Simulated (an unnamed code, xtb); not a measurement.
# Redistribution: C2H4F2 + CH2I2 → CHF2I + C2H5I

Species: C2H4F2 (1,1-difluoroethane) `CC(F)F`, singlet; CH2I2 (diiodomethane) `ICI`, singlet; CHF2I `FC(F)I`, singlet; C2H5I (iodoethane) `CCI`, singlet. The partners trade CH3 for I; both sit on C, so the bond types are kept.

Shapes, held fixed at every level: PBE0-D4/def2-TZVP. Programs: unnamed code, xtb 6.7.1. The zero-point and thermal change to 298 K, harmonic and unscaled (PBE0-D4/def2-TZVP), is +0.3 kJ/mol.

```tsv
level	kind	ΔH(298 K) (kJ/mol)	less CCSD(T)/def2-TZVPP	core time (sum over the molecules)
GFN1-xTB	semi-empirical	+2.6	-21.5	–
HF/def2-TZVPP	Hartree–Fock	+29.2	+5.1	–
PBE-D4/def2-TZVPP	GGA	+12.5	-11.6	17 s
r2SCAN-D4/def2-TZVPP	meta-GGA	+14.1	-10.0	29 s
B3LYP-D4/def2-TZVPP	global hybrid	+18.6	-5.5	26 s
wB97X-V/def2-TZVPP	range-separated hybrid	+22.1	-2.0	53 s
B2PLYP/def2-TZVPP	double hybrid	+22.1	-2.0	36 s
MP2/def2-SVP	perturbation theory	+25.5	+1.4	–
CCSD(T)/def2-TZVPP	coupled cluster or CI	+24.1	0.0	7.1 min
```

The highest level, CCSD(T)/def2-TZVPP, gives ΔH(298 K) = +24.1 kJ/mol; the levels span +2.6 to +29.2. The column of differences is taken from that level and isn't an error. No measured value is set beside it here. For atoms past krypton def2 sets carry core potentials with scalar relativity. Outer-core shells of I are correlated in most correlated rows, in sets that cover them unevenly. Core time is wall time times threads, on shared x86 and Arm servers, and rough.

Run times: 49 timed runs behind this, on 1 to 4 threads of various AMD EPYC, Arm Neoverse and Intel Xeon processors (where recorded). Of these: PBE0-D4/def2-TZVP vibrational analysis in the unnamed code (4 runs, 5 to 8 atoms), 44 to 87 s each on 2 to 4 threads. Each time covers all that its run computed. Some hosts were shared with other jobs. The unnamed code was a development build.
